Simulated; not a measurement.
`BN(C)[SiH3]` + `CC(N)F` → `BNC(C)F` + `CN[SiH3]` at 400 K and 1 bar (ligand exchange at a B–N bond).

Isolated molecules relaxed with PBE0-D4/def2-TZVP; ΔE leaves out vibrations. CCSD(T)/CBS adds triple-zeta CCSD(T) − MP2 to the extrapolated MP2 energy (def2 sets, frozen cores). One conformer a species, not always the lowest.

```
      species  CCSD(T)/CBS energy (Eh)  H − E (kJ/mol)  S (J/(mol·K))
`BN(C)[SiH3]`               -411.47782           271.1          354.8
     `CC(N)F`               -234.21706           248.9          313.4
    `BNC(C)F`               -259.64176           285.9          348.0
   `CN[SiH3]`               -386.04948           233.7          327.3
```

H − E and S are ideal-gas, rigid-rotor, harmonic terms from PBE0-D4/def2-TZVP, for one conformer and one mirror image of each species. 1 Eh = 2625.50 kJ/mol, R = 8.31446 J/(mol·K).

Problem. By hand: ΔE, ΔH, ΔS and ΔG.

Solution. ΔE = (-259.64176) + (-386.04948) − (-411.47782) − (-234.21706) = 0.00364 Eh = 9.6 kJ/mol. Δ(H − E) = 285.9 + 233.7 − 271.1 − 248.9 = -0.4, so ΔH = 9.2 kJ/mol. ΔS = 348.0 + 327.3 − 354.8 − 313.4 = 7.1 J/(mol·K). ΔG = 9.2 − 400 × (7.1)/1000 = 6.4 kJ/mol.

Problem. By hand: the equilibrium constant, and the temperature at which ΔG would vanish if ΔH and ΔS stayed fixed.

Solution. log₁₀ K = −ΔG/(RT ln 10) = -0.8. ΔG = 0 at ΔH/ΔS = 1296 K, though so small a ΔH makes that figure unsure.

The number of gas molecules stays the same, so ΔS is small and ΔH decides. A doubt of 5 kJ/mol in ΔE shifts log₁₀ K by 0.7 here. Other conformers and mirror images would add mixing entropy, several J/(mol·K) or more a flexible species. These are equilibria of isolated gas molecules and say nothing of rates. Largest T1 diagnostic: 0.012 (customary marks: 0.02 for closed shells, 0.045 for open ones).

Wall times of runs on species here (10 to 12 atoms): PBE0-D4/def2-TZVP relaxation (4 runs), 20 to 52 s each; PBE0-D4/def2-TZVP vibrational analysis (4 runs), 1.9 to 3.8 min each. They ran on 2 to 4 threads of Arm Neoverse V1 or Arm Neoverse V2 (where recorded). Some hosts were shared with other jobs. The program was a development build.
